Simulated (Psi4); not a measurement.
Input for Psi4:
```
memory 2 GB

molecule mol {
0 1
C     2.398750   -0.435344    0.391490
C     1.111252   -0.314258    0.322336
C    -0.175696   -0.181492    0.238519
C    -1.196903   -0.828416    1.114013
Cl   -0.846145    0.853260   -1.014258
H     2.926042   -1.209099   -0.144728
H     2.999324    0.223512    0.999343
H    -1.865042   -1.445609    0.515286
H    -1.794597   -0.068466    1.615061
H    -0.705679   -1.448699    1.859269
}

set {
  basis def2-svp
  reference rhf
  freeze_core true
}

energy('ccsd')
print_variables()
```

Problem. What number of basis functions does CCSD/def2-SVP (Psi4) give?

Solution. 99

Problem. Give the nuclear repulsion energy at the level CCSD/def2-SVP.

Solution. 193.1564 Eh

Problem. Give the coupled-cluster correlation energy (without the perturbative part) at the level CCSD/def2-SVP.

Solution. -0.7147 Eh

Problem. Give the MP2 correlation energy at the level CCSD/def2-SVP.

Solution. -0.6644 Eh

Problem. What total energy does CCSD/def2-SVP give?

Solution. -614.2704 Eh
